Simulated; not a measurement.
The californium ion Cf2+, configuration [Rn] 5f9.75 6f0.25 (fractional occupations, a model configuration). Method: Dirac Kohn-Sham, BLYP, spin-unpolarised, spherical densities, finite nucleus; open shells fill j = l - 1/2 first; Fermi nuclear charge, rms radius 5.84 fm (estimated from 0.836 A^(1/3) + 0.57 fm); computed with a radial shooting solver on a logarithmic mesh with Libxc functionals.

Unscreened Slater integrals over Kohn-Sham orbitals (hartree). Large and small components are both included. Empty in this configuration: 7s1/2.

F0(6f5/2,6f5/2): 0.13421
F2(6f5/2,6f5/2): 0.073102
F4(6f5/2,6f5/2): 0.048507
F0(6f5/2,5f7/2): 0.17232
F2(6f5/2,5f7/2): 0.015188
F4(6f5/2,5f7/2): 0.0048488
G2(6f5/2,5f7/2): 0.0038092
G4(6f5/2,5f7/2): 0.0028345
G6(6f5/2,5f7/2): 0.0021705
F0(6f5/2,5f5/2): 0.17248
F2(6f5/2,5f5/2): 0.014487
F4(6f5/2,5f5/2): 0.0045889
G0(6f5/2,5f5/2): 0.0037450
G2(6f5/2,5f5/2): 0.0037219
G4(6f5/2,5f5/2): 0.0027562
F0(6f5/2,6p3/2): 0.17038
F2(6f5/2,6p3/2): 0.023706
G2(6f5/2,6p3/2): 0.0029980
G4(6f5/2,6p3/2): 0.0023722
F0(6f5/2,7s1/2): 0.16462
G3(6f5/2,7s1/2): 0.030426
F0(5f7/2,5f7/2): 0.76687
F2(5f7/2,5f7/2): 0.37404
F4(5f7/2,5f7/2): 0.24219
F6(5f7/2,5f7/2): 0.17712
F0(5f7/2,5f5/2): 0.77955
F2(5f7/2,5f5/2): 0.38083
F4(5f7/2,5f5/2): 0.24683
G2(5f7/2,5f5/2): 0.38025
G4(5f7/2,5f5/2): 0.24653
G6(5f7/2,5f5/2): 0.18041
F0(5f7/2,6p3/2): 0.59650
F2(5f7/2,6p3/2): 0.25658
G2(5f7/2,6p3/2): 0.16712
G4(5f7/2,6p3/2): 0.12259
F0(5f7/2,7s1/2): 0.34467
G3(5f7/2,7s1/2): 0.023160
F0(5f5/2,5f5/2): 0.79279
F2(5f5/2,5f5/2): 0.38829
F4(5f5/2,5f5/2): 0.25201
F0(5f5/2,6p3/2): 0.60196
F2(5f5/2,6p3/2): 0.25427
G2(5f5/2,6p3/2): 0.15968
G4(5f5/2,6p3/2): 0.11805
F0(5f5/2,7s1/2): 0.34582
G3(5f5/2,7s1/2): 0.021537
F0(6p3/2,6p3/2): 0.52522
F2(6p3/2,6p3/2): 0.28644
F0(6p3/2,7s1/2): 0.33078
G1(6p3/2,7s1/2): 0.045895
F0(7s1/2,7s1/2): 0.27517

The run behind this needed 0.26 s of wall time on one thread (processor not recorded).
